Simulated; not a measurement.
Reactions of `C[B-]1(Cl)OC(C(F)(F)F)=CC(C(F)(F)F)=[O+]1`.

Program: an electronic-structure code. Geometries: PBE0-D4/def2-TZVP. ΔE: electronic, gas phase. CCSD(T)/CBS is the MP2 limit (def2-TZVPP, def2-QZVPP) plus CCSD(T) − MP2 in def2-TZVPP, frozen cores. This one scheme is used for every species, atoms too. For atomizations the MP2-based limit and the directly extrapolated one differ by several kJ/mol either way, and by 10 to 25 for some Ge, Se and Sn compounds, so smaller differences from it don't rank the levels. No spin–orbit coupling; open shells (•) take unrestricted orbitals. Spin–orbit coupling would lower the free atoms: a little for B, C, Cl, F, O. One conformer a species, not always the lowest.

(1) Order these by ΔE at CCSD(T)/CBS, lowest first. (An estimate is asked.)
A. `C[B-]1(Cl)OC(C(F)(F)F)=CC(C(F)(F)F)=[O+]1` + H₂O → `O[B-]1(Cl)OC(C(F)(F)F)=CC(C(F)(F)F)=[O+]1` + CH₄
B. `C[B-]1(Cl)OC(C(F)(F)F)=CC(C(F)(F)F)=[O+]1` → B• + 6 C• + Cl• + 6 F• + 4 H• + 2 O•
C. `C[B-]1(Cl)OC(C(F)(F)F)=CC(C(F)(F)F)=[O+]1` + HCl → `FC(F)(F)C1=CC(C(F)(F)F)=[O+][B-](Cl)(Cl)O1` + CH₄
D. `C[B-]1(Cl)OC(C(F)(F)F)=CC(C(F)(F)F)=[O+]1` + H–F → `C[B-]1(F)OC(C(F)(F)F)=CC(C(F)(F)F)=[O+]1` + HCl
E. `C[B-]1(Cl)OC(C(F)(F)F)=CC(C(F)(F)F)=[O+]1` + H₂O → `C[B-]1(O)OC(C(F)(F)F)=CC(C(F)(F)F)=[O+]1` + HCl
F. `C[B-]1(Cl)OC(C(F)(F)F)=CC(C(F)(F)F)=[O+]1` + H–F → `F[B-]1(Cl)OC(C(F)(F)F)=CC(C(F)(F)F)=[O+]1` + CH₄

Largest T1 diagnostic: 0.015, for `F[B-]1(Cl)OC(C(F)(F)F)=CC(C(F)(F)F)=[O+]1`.

Answers

(1) F (-124.1 kJ/mol), A (-94.4 kJ/mol), C (-63.5 kJ/mol), D (-46.9 kJ/mol), E (-1.8 kJ/mol), B (+8916.4 kJ/mol).

Wall times of runs on species here (2 to 21 atoms): CCSD(T)/def2-QZVPP single point (4 runs), 0.75 to 4.8 s each on 2 threads; CCSD(T)/def2-TZVPP single point (10 runs), 0.25 s to 2.1 min each on 2 to 11 threads, plus one NVIDIA H100 GPU for 6 of the runs. The processor was AMD EPYC 7R13 (where recorded). Some hosts were shared with other jobs. The program was a development build.
